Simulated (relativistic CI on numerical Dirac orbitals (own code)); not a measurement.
# Ts82+: q coefficients and field-shift factors

Calculated at this level of theory: Dirac-Coulomb-Breit CI, orbitals from a KLI potential per configuration, derivatives by finite differences, unscaled Slater integrals, QED left out (own radial code, finite nucleus).

Configuration list (outside the closed core [Ar] 3d10): 4s2.4p5, 4s2.4p4.4d, 4s.4p6, 4s2.4p3.4d2, 4s2.4p4.4f, 4s.4p5.4d, 4s2.4p3.4f2, 4s.4p5.4f. Levels of other configurations are missing.

With x = (α/α₀)² − 1 an excitation energy changes as ω = ω₀ + qx; K = 2q/ω₀ is the relative enhancement. Terms are leading LS components, so labels can repeat. The field-shift factor is F = δν/δ⟨r²⟩ for the transition from the lowest level.

Lowest level 4s2.4p5 2P°_3/2.

| Level | ω₀ (cm⁻¹) | q (cm⁻¹) | K | F (GHz/fm²) |
| --- | --- | --- | --- | --- |
| 4s2.4p4.4d 2D_3/2 | 2586076 | 247900 | 0.192 | 948 |
| 4s2.4p4.4d 4D_5/2 | 2644796 | 256100 | 0.194 | 950 |
| 4s2.4p4.4d 4P_1/2 | 2650621 | 256400 | 0.193 | 908 |
| 4s2.4p4.4d 2F_7/2 | 2656091 | 244600 | 0.184 | 936 |
| 4s2.4p4.4d 2D_3/2 | 2800891 | 259000 | 0.185 | 962 |
| 4s2.4p4.4d 2F_7/2 | 4257507 | 2.008e+06 | 0.943 | 1670 |
| 4s2.4p4.4d 4F_9/2 | 4268540 | 2.006e+06 | 0.94 | 1660 |
| 4s2.4p4.4d 2P_1/2 | 4357451 | 2.026e+06 | 0.93 | 1530 |
| 4s2.4p4.4d 2D_5/2 | 4480671 | 2.017e+06 | 0.9 | 1710 |
| 4s2.4p4.4d 2P_3/2 | 4579147 | 2.033e+06 | 0.888 | 1680 |
| 4s2.4p4.4d 2D_5/2 | 4631673 | 2.039e+06 | 0.88 | 1640 |
| 4s2.4p3.4d2 4F°_3/2 | 5221870 | 536900 | 0.206 | 1760 |
| 4s2.4p3.4d2 2F°_5/2 | 5283470 | 543500 | 0.206 | 1740 |

At this charge energies of transitions that change n are usually good to better than 1 %, and those within a shell (Δn = 0) to a few per cent.
